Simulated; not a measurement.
Candidate structures and what became of them. H8NSi3, drawn as [SiH2]N([SiH3])[SiH3]. Multiplicity 2 throughout.

Start A:

```xyz
12

Si     0.0000    -1.8882     0.0000
N      0.0000    -0.1455     0.0000
Si     1.5092     0.7259     0.0000
Si    -1.5092     0.7259     0.0000
H     -1.2648    -2.6184     0.0000
H      1.2673    -2.6198     0.0000
H      2.7753     1.4568     0.0000
H      0.7789     1.9908     0.0000
H      2.2402    -0.5403     0.0000
H     -2.7797     1.4594     0.0000
H     -0.7765     1.9949     0.0000
H     -2.2408    -0.5414     0.0000
```
Charge 0, spin multiplicity 2.

Method: B3LYP (VWN5)/def2-TZVP, unrestricted.

|  | start | first stationary point | final structure | point group; torsions Si3-N2-Si4-H10, Si4-N2-Si3-H7 (°) | ΔE (kcal/mol) |
|---|---|---|---|---|---|
| A | flat 2D drawing taken as the geometry | saddle of order 5 (C2v; mode on H; against the end: N–Si 1.73/1.85 against 1.75 Å; H–Si 1.46/1.49/1.51 against 1.48 Å; sorted bond angles differing by up to 68°, perhaps another electronic state) | same bonds | C1; 109, -60 | 0.0 |
| B | torsions set: Si3-N2-Si4-H10 = 180 deg, Si4-N2-Si3-H7 = 60 deg | minimum | same bonds | C1; -179, 109 | 0.0 |
| C | torsions set: Si3-N2-Si4-H10 = 120 deg, Si4-N2-Si3-H7 = 90 deg | minimum | same bonds | C1; 61, 109 | 0.0 |
| D | torsions set: Si3-N2-Si4-H10 = 60 deg, Si4-N2-Si3-H7 = 0 deg | minimum | same bonds | C1; 61, -10 | 0.0 |
| E | reference geometry (rough xTB geometry) | minimum | same bonds | C1; -59, -130 | 0.0 |
| F | torsions set: Si3-N2-Si4-H10 = -60 deg, Si4-N2-Si3-H7 = 90 deg | minimum | same bonds | C1; -59, 109 | 0.0 |
| G | torsions set: Si3-N2-Si4-H10 = 60 deg, Si4-N2-Si3-H7 = 180 deg | minimum | same bonds | C1; 10, 180 | 0.0 |

A symmetric start tends to keep its symmetry and may stop on a saddle point; such points were followed down their imaginary modes. ΔE is the electronic energy of the final structure above the lowest one found. Bonds are judged by distance (1.2 times the sum of covalent radii, 1.32 for bridging hydrogen, 1.5 where pieces are held stiffly; atoms across a flat four-ring of two O, N, S or halogen bridges, and doubly bridged s-block atoms, are not joined). A few starts can't show that the lowest structure is among them.
